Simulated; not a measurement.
Results of a calculation; reference values are marked as such.
All-electron atom: Hs in [Rn] 5f14 6d6 7s2.

Level of theory: Dirac Kohn-Sham, LDA (Slater exchange, Perdew-Wang correlation), spin-unpolarised, spherical densities, point nucleus; open shells are shared between the two j in proportion to 2j + 1 (a radial shooting solver on a logarithmic mesh with Libxc functionals).

Energy parts (hartree):
part                        energy
total                  -42943.8551
kinetic                 59950.6263
electron-nucleus      -117753.2333
Hartree                 15492.2363
exchange-correlation     -633.4843

Orbitals (lengths in bohr, moments of r in powers of bohr):
orbital  occ.  eigenvalue (hartree)      <r>
1s1/2       2             -6407.964  0.01045
2s1/2       2             -1279.154  0.04299
2p1/2       2             -1238.052  0.03383
2p3/2       4             -912.5506  0.04656
3s1/2       2             -338.7403   0.1135
3p1/2       2             -320.4172   0.1056
3p3/2       4             -242.3386   0.1283
3d3/2       4             -215.9200   0.1095
3d5/2       6             -202.0289   0.1158
4s1/2       2             -94.46217   0.2440
4p1/2       2             -85.91873   0.2404
4p3/2       4             -63.99807   0.2825
4d3/2       4             -51.30896   0.2743
4d5/2       6             -47.65207   0.2857
4f5/2       6             -30.94458   0.2656
4f7/2       8             -29.88555   0.2709
5s1/2       2             -23.43245   0.4865
5p1/2       2             -19.76010   0.4974
5p3/2       4             -13.65039   0.5825
5d3/2       4              -8.48213   0.6225
5d5/2       6              -7.60579   0.6493
5f5/2       6              -1.64713   0.7941
5f7/2       8              -1.48191   0.8151
6s1/2       2              -3.85962    1.025
6p1/2       2              -2.63778    1.112
6p3/2       4              -1.50791    1.365
6d3/2     2.4              -0.24275    1.981
6d5/2     3.6              -0.17165    2.178
7s1/2       2              -0.29480    2.769

The highest occupied level is 6d5/2 at -4.671 eV. The density falls to 0.001 e/bohr^3 at r = 4.63 bohr. Summed over all electrons, <r^2> = 83.43 bohr^2, which gives a Langevin (diamagnetic) susceptibility term of -66.1 x 10^-6 cm^3/mol.

The calculation behind this took 0.35 s on one thread of Intel Xeon Platinum 8488C. The host was shared with other jobs, which can slow a run.
